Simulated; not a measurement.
Reactions of CH$_{3}$F$_{3}$GeS (`C[S][Ge]([F])([F])[F]`).

Isolated molecules relaxed with PBE0-D4/def2-TZVP; ΔE leaves out vibrations. CCSD(T)/CBS is the MP2 limit (def2-TZVPP, def2-QZVPP) plus CCSD(T) − MP2 in def2-TZVPP, frozen cores. This one scheme is used for every species, atoms too. For atomizations the MP2-based limit and the directly extrapolated one differ by several kJ/mol either way, and by 10 to 25 for some Ge, Se and Sn compounds, so smaller differences from it don't rank the levels. Open shells (•) are unrestricted, without spin–orbit coupling. Spin–orbit coupling would lower the free atoms: a little for C, F, S; clearly for Ge. Bonds to Br, Ge are less sure, by a few kJ/mol each and by 10 to 20 or more in all where they break to atoms, as the def2 sets lack core-valence functions. Scalar relativity is left out up to krypton. One conformer a species, not always the lowest.

Task: Order these by ΔE at CCSD(T)/CBS, lowest first. (Best estimate.)
A. `C[S][Ge]([F])([F])[F]` + `C[SiH](N)O` → `CN[SiH](C)O` + `[F][Ge]([F])([F])[SH]`
B. `C[S][Ge]([F])([F])[F]` → F₂ + `C[S][Ge][F]`
C. `C[S][Ge]([F])([F])[F]` + `OBO` → `COBO` + `[F][Ge]([F])([F])[SH]`
D. `C[S][Ge]([F])([F])[F]` → C• + 3 F• + Ge• + 3 H• + S•
E. `C[S][Ge]([F])([F])[F]` + CH₄ → `C[S][Ge]([CH3])([F])[F]` + H–F
F. `C[S][Ge]([F])([F])[F]` + HBr → `[F][Ge]([F])([F])[Br]` + CH₃SH
G. `C[S][Ge]([F])([F])[F]` → `[CH2]` (triplet) + `[F][Ge]([F])([F])[SH]`
H. `C[S][Ge]([F])([F])[F]` + `CC(C)(C)N` → `CC(C)(C)[NH][Ge]([F])([F])[F]` + CH₃SH

Result: F (-2.9 kcal/mol), H (+3.9 kcal/mol), A (+7.9 kcal/mol), C (+11.5 kcal/mol), E (+13.6 kcal/mol), G (+102.5 kcal/mol), B (+171.5 kcal/mol), D (+797.1 kcal/mol).

Largest T1 diagnostic: 0.015, for `C[S][Ge][F]`.

Wall times of runs on species here (2 to 19 atoms): PBE0-D4/def2-TZVPP single point (17 runs), 0.15 to 6.5 s each on 2 to 4 threads, plus one NVIDIA H100 GPU for 2 of the runs; PBE0-D4/def2-TZVP vibrational analysis (15 runs), 1.2 s to 5.1 min each on 2 to 4 threads, plus one NVIDIA H100 GPU for one of the runs. They ran on various AMD EPYC, Arm Neoverse and Intel Xeon processors (where recorded). Some hosts and some GPUs were shared with other jobs. The program was a development build.
